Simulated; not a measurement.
`BC(C)=S` + `N[SiH](F)F` → `BN[SiH](F)F` + `CC=S` at 500 K and 1 bar (ligand exchange at a B–C bond).

Isolated molecules relaxed with PBE0-D4/def2-TZVP; ΔE leaves out vibrations. CCSD(T)/CBS is the MP2 limit (def2-TZVPP, def2-QZVPP) plus CCSD(T) − MP2 in def2-TZVPP, frozen cores. This one scheme is used for every species. Each species was taken in one conformer, which may not be the lowest. Close contacts that the SMILES don't draw, and that count in the energies: S···B 2.13 Å in `BC(C)=S`.

| species | CCSD(T)/CBS energy (Eh) | H − E (kJ/mol) | S (J/(mol·K)) |
| --- | --- | --- | --- |
| `BC(C)=S` | -501.64627 | 206.6 | 352.4 |
| `N[SiH](F)F` | -545.34917 | 143.1 | 355.2 |
| `BN[SiH](F)F` | -570.77155 | 183.8 | 394.2 |
| `CC=S` | -476.26007 | 167.9 | 307.9 |

H − E and S are ideal-gas, rigid-rotor, harmonic terms from PBE0-D4/def2-TZVP, for one conformer and one mirror image of each species. 1 Eh = 2625.50 kJ/mol, R = 8.31446 J/(mol·K).

Task: By hand: ΔE, ΔH, ΔS and ΔG.

Result: ΔE = (-570.77155) + (-476.26007) − (-501.64627) − (-545.34917) = -0.03618 Eh = -95.0 kJ/mol. Δ(H − E) = 183.8 + 167.9 − 206.6 − 143.1 = 2.0, so ΔH = -93.0 kJ/mol. ΔS = 394.2 + 307.9 − 352.4 − 355.2 = -5.5 J/(mol·K). ΔG = -93.0 − 500 × (-5.5)/1000 = -90.2 kJ/mol.

Task: By hand: the equilibrium constant, and the temperature at which ΔG would vanish if ΔH and ΔS stayed fixed.

Result: log₁₀ K = −ΔG/(RT ln 10) = 9.4. ΔG = 0 at ΔH/ΔS = 16909 K, far beyond where these terms or the molecules hold.

The number of gas molecules stays the same, so ΔS is small and ΔH decides. A doubt of 5 kJ/mol in ΔE shifts log₁₀ K by 0.5 here. Other conformers and mirror images would add mixing entropy, several J/(mol·K) or more a flexible species. Modes under 60 cm⁻¹, often nearly free rotors, make the harmonic entropy too high. These are equilibria of isolated gas molecules and say nothing of rates. Largest T1 diagnostic: 0.019 (customary marks: 0.02 for closed shells, 0.045 for open ones).

Wall times of runs on species here (7 to 9 atoms): PBE0-D4/def2-TZVPP single point (4 runs), 1 to 3.2 s each; MP2/def2-QZVPP single point (3 runs), 7 to 25 s each; PBE0-D4/def2-TZVP relaxation (4 runs), 6 to 32 s each; PBE0-D4/def2-TZVP vibrational analysis (4 runs), 28 s to 2.2 min each. They ran on 2 to 4 threads of various AMD EPYC, Arm Neoverse and Intel Xeon processors. The hosts were shared, and the program was a development build.
